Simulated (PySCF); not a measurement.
Frontier orbitals and the lowest excitations

Compound: trans-Ti(py)2F4, C10H10F4N2Ti (singlet state).
Geometry (PBE0-D3(BJ)/def2-SVP, Å), atoms numbered from 1 in this order:
```
atom  x, y, z in Å
Ti1   -0.0149   -0.0133   -0.0005
N2    -0.0102   -0.0241    2.2325
C3     0.5437    0.9881    2.9107
C4     0.5647    1.0192    4.3001
C5    -0.0076   -0.0365    5.0045
C6    -0.5812   -1.0859    4.2917
C7    -0.5629   -1.0422    2.9026
H8     0.9737    1.7805    2.2947
H9     1.0255    1.8642    4.8145
H10   -0.0067   -0.0413    6.0973
H11   -1.0411   -1.9353    4.7993
H12   -0.9943   -1.8290    2.2804
N13   -0.0077    0.0088   -2.2311
C14   -1.0232    0.5646   -2.9029
C15   -1.0526    0.6049   -4.2918
C16    0.0089    0.0515   -5.0026
C17    1.0620   -0.5237   -4.2965
C18    1.0160   -0.5262   -2.9075
H19   -1.8189    0.9811   -2.2819
H20   -1.9006    1.0661   -4.8008
H21    0.0156    0.0686   -6.0952
H22    1.9162   -0.9688   -4.8094
H23    1.8047   -0.9609   -2.2900
F24    1.5384   -0.8808   -0.2618
F25   -1.5703    0.8530   -0.2546
F26    0.8518    1.5397    0.2650
F27   -0.8817   -1.5681    0.2537
```

Method used: TDDFT CAM-B3LYP/def2-SVPD, vertical, gas phase, core orbitals frozen in the response (PySCF).

Kohn–Sham orbitals with the atoms that hold most of them (Löwdin shares over 4%, at most four atoms):

```tsv
orbital	ε (eV)	atoms
LUMO+2	-0.05	Ti1 43%, C5 6%, N2 6%, C16 6%
LUMO+1	-0.91	Ti1 38%, C5 12%, N2 11%, C3 7%
LUMO	-0.91	Ti1 38%, C16 12%, N13 11%, C18 7%
HOMO	-9.38	C6 20%, C4 20%, C3 20%, C7 20%
HOMO-1	-9.39	C15 20%, C17 20%, C18 20%, C14 20%
HOMO-2	-10.33	N2 24%, N13 23%, C7 5%, C3 5%
HOMO-3	-10.33	C5 27%, N2 23%, C6 14%, C4 14%
```

Within 0.005 eV of a neighbour in this list lie HOMO-3/HOMO-2.

Q: How does S1 compare with the orbital gap of 8.47 eV?

A: S1 is at 5.40 eV (f = 0.054), 3.07 eV below the gap, made of HOMO-1/HOMO→LUMO/LUMO+1 (≥69%), HOMO-4→LUMO+5 (8%). S1/S2 lie within about 0.01 eV of each other. Without the coupling terms of the response equations the lowest excitation would equal the gap.

For S1 the Löwdin share of titanium is at most 20% in HOMO-1 and 38% in LUMO.

Next come S2 at 5.40 eV (f 0.054), HOMO-1/HOMO→LUMO/LUMO+1 (≥68%); S3 at 5.78 eV (f 0.0056), HOMO-2→LUMO/LUMO+1 (≥79%); S4 at 5.79 eV (f 0.0055), HOMO-2→LUMO/LUMO+1 (≥79%); S5 at 6.08 eV (f 0.0010), HOMO-5→LUMO/LUMO+1 (≥60%), HOMO-5→LUMO+3 (22%).

Orbitals of the list HOMO-3 to LUMO+2 that lie within 0.01 eV of each other are written together with a slash and their weights summed (≥ marks a lower bound); for degenerate orbitals outside that list single weights are arbitrary.

Hardware: an Intel Xeon Platinum 8488C with 2 threads (shared host). Cost: 6.5 min wall, 14 min CPU (grids of density and orbitals included), 4.5 GiB resident at most.
